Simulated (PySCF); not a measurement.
Species: MoCpCl2(NH3), C₅H₈Cl₂MoN (quartet state).
Cartesian coordinates in Å at the PBE0-D3(BJ)/def2-SVP level; atoms count from 1:
```
atom  x, y, z in Å
Mo1    0.0457    0.2571   -0.6328
C2    -0.4184   -0.5192    1.5108
C3    -0.8181    0.8414    1.4465
C4     0.3485    1.6262    1.2071
C5     1.4609    0.7461    1.1375
C6     0.9960   -0.5829    1.3305
H7    -1.0786   -1.3689    1.6850
H8    -1.8344    1.2202    1.5390
H9     0.3787    2.7074    1.0800
H10    2.4902    1.0350    0.9291
H11    1.6115   -1.4814    1.3389
Cl12   1.7818    0.2059   -2.2535
Cl13  -1.4111    1.6076   -1.9317
N14   -0.8037   -1.3994   -1.8890
H15   -0.6126   -1.0640   -2.8366
H16   -1.8125   -1.5231   -1.8064
H17   -0.3523   -2.3088   -1.7941
```

Level of theory: PBE0-D3(BJ)/def2-SVP geometry optimisation, gas phase, def2 core potentials past Kr in PySCF.

**Question.** Which atoms are bound to Mo1, and at what distances?

**Answer.** 8 atoms: N14 2.246 Å, C4 2.313 Å, C5 2.319 Å, C3 2.326 Å, C2 2.327 Å, C6 2.337 Å, Cl13 2.373 Å, Cl12 2.375 Å. The nearest atom not counted as bound is H15, at 2.65 Å.

**Question.** List the angles at Mo1, the widest 15.

**Answer.** 
```json
{"angle": "C4–Mo1–N14", "degrees": "158.6", "distance of the outer atoms (Å)": "4.48"}
{"angle": "C6–Mo1–Cl13", "degrees": "156.0", "distance of the outer atoms (Å)": "4.61"}
{"angle": "C3–Mo1–Cl12", "degrees": "152.5", "distance of the outer atoms (Å)": "4.57"}
{"angle": "C5–Mo1–N14", "degrees": "144.4", "distance of the outer atoms (Å)": "4.35"}
{"angle": "C2–Mo1–Cl12", "degrees": "140.1", "distance of the outer atoms (Å)": "4.42"}
{"angle": "C5–Mo1–Cl13", "degrees": "132.3", "distance of the outer atoms (Å)": "4.29"}
{"angle": "C2–Mo1–Cl13", "degrees": "124.9", "distance of the outer atoms (Å)": "4.17"}
{"angle": "C3–Mo1–N14", "degrees": "123.0", "distance of the outer atoms (Å)": "4.02"}
{"angle": "C4–Mo1–Cl12", "degrees": "117.4", "distance of the outer atoms (Å)": "4.01"}
{"angle": "C6–Mo1–N14", "degrees": "111.0", "distance of the outer atoms (Å)": "3.78"}
{"angle": "C6–Mo1–Cl12", "degrees": "105.6", "distance of the outer atoms (Å)": "3.75"}
{"angle": "C2–Mo1–N14", "degrees": "101.2", "distance of the outer atoms (Å)": "3.53"}
{"angle": "C4–Mo1–Cl13", "degrees": "100.3", "distance of the outer atoms (Å)": "3.60"}
{"angle": "C3–Mo1–Cl13", "degrees": "96.8", "distance of the outer atoms (Å)": "3.51"}
{"angle": "Cl12–Mo1–Cl13", "degrees": "95.0", "distance of the outer atoms (Å)": "3.50"}
```

**Question.** Describe the arrangement about Mo1 in numbers.

**Answer.** Angles from 35.5° to 158.6°. Some of the bound atoms are bonded to each other. The Mo–C distances aren't all alike: 2.313 to 2.337 Å.

**Question.** What are the other bond lengths?

**Answer.** C2–C3 and 4 like bonds 1.423 Å. (A selection.)

**Question.** Give some angles away from the centre.

**Answer.** Mo1–C2–C3 72.2°, Mo1–C2–C6 72.6°, C3–C2–C6 108.4°.

**Question.** What are the rotational constants (commonest isotopes, rigid rotor)?

**Answer.** A = 1197, B = 868.6, C = 715.7 MHz: an asymmetric top.

Point group: C1 (no symmetry element, even within 0.4 Å). Charge 0, quartet. ⟨S²⟩ = 3.769 (exact for a quartet: 3.75). No frequency check.

Run time: the PBE0-D3(BJ)/def2-SVP geometry optimisation behind this (17 atoms in its input) took 13 min on one thread of Arm Neoverse V2, with a peak memory of 1.2 GiB. The host was shared with other jobs, which can slow a run.
